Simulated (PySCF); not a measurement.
**$^{19}$F chemical shifts**

PySCF calculation with structure optimised with GFN2-xTB and GIAO PBE0/pcSseg-1 shieldings; non-relativistic, fast rotation and ring inversion assumed for equivalent nuclei, in vacuum, one computed conformer.

Shieldings were converted by a linear fit to measured shifts: $^{19}$F (scatter 6.0 ppm rms, 7.0 ppm with the 5 outliers that the fit left out vs CFCl3, solution or neat liquid, with a term for F on sp3 carbon). A few per cent of atoms miss by over 2 rms, more outside the fitted compound classes.

(1) Give the $^{19}$F shifts of `C=CC(=C)C(F)(F)C(F)(F)F`, `O=C(O)/C(=C/Cl)CCF`.

(2) Match the shifts 40.2, -74.7, -104.6, -113.1, -172.8, -204.9 ppm to `O=C1C[C@@H](Cl)C[C@@H](F)O1`, `Nc1cccc(F)c1`, `CO[C@@H]1C[C@]1(F)C(=O)Cl`, `CC(C)/C(Cl)=C/C(=O)F`, `CC[C@@H](F)c1cncnc1`, `CC(C)/C(F)=C\C(=O)Cl`.

Results:

(1) 
```
                                                                  compound                             environment  δ (ppm)
[CH2:1]=[CH:2][C:3](=[CH2:4])[C:5]([F:6])([F:7])[C:8]([F:9])([F:10])[F:11]  F9/10/11: fluorine of a CF3 group (×3)    -80.1
[CH2:1]=[CH:2][C:3](=[CH2:4])[C:5]([F:6])([F:7])[C:8]([F:9])([F:10])[F:11]      F6/7: fluorine of a CF2 group (×2)   -116.5
                                                        O=C(O)/C(=C/Cl)CCF               fluorine on an sp3 carbon   -214.6
```

(2) 40.2: CC(C)/C(Cl)=C/C(=O)F (fluorine bonded to C); -74.7: CC(C)/C(F)=C\C(=O)Cl (vinylic fluorine); -104.6: O=C1C[C@@H](Cl)C[C@@H](F)O1 (fluorine on an sp3 carbon); -113.1: Nc1cccc(F)c1 (aryl fluorine); -172.8: CO[C@@H]1C[C@]1(F)C(=O)Cl (fluorine on an sp3 carbon); -204.9: CC[C@@H](F)c1cncnc1 (fluorine on an sp3 carbon).

Timing: 8 timed runs behind this (PBE0/pcSseg-1 NMR shielding; inputs of 14 to 19 atoms) took 20 to 95 s of wall time each (median 50 s), on one thread of Arm Neoverse N1 (where recorded). Some hosts were shared with other jobs, which can slow a run.
